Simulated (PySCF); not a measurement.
(1E)-1-chloro-1-fluorobuta-1,3-diene (C₄H₄ClF), SMILES C=C/C=C(\F)Cl.

Coordinates come from a r2SCAN-D4/def2-SVP optimisation. One conformer was computed; it need not be the lowest.

Two levels are set side by side: PBE/def2-TZVP (PySCF) and PBE0/def2-TZVP (PySCF). Same geometry, gas phase. Differences are taken from unrounded values.

| quantity | PBE0 |
|---|---|
| orbital gap (eV) | 5.55 |
| highest occupied level (eV) | -6.72 |
| lowest empty level (eV) | -1.17 |
| dipole moment (D) | 1.16 |
| mean polarisability (bohr³) | 68.3 |

Q: What does PBE give, and how far is it from PBE0? (Estimate from the structure and the level; the computed values follow.)

A: 
```
quantity                       PBE  PBE minus PBE0
---------------------------  -----  --------------
orbital gap (eV)              3.64           -1.91
highest occupied level (eV)  -5.68            1.04
lowest empty level (eV)      -2.04           -0.87
dipole moment (D)             0.94           -0.22
mean polarisability (bohr³)   70.3             1.9
```

PBE's occupied levels lie high since its potential decays too fast outside the molecule; exact exchange lowers them and widens the gap. Differences between two approximate levels are no errors against the true value.

Rough cost on one machine, each run with all the roots and properties that it gave: PBE0 against PBE within a factor of 2.
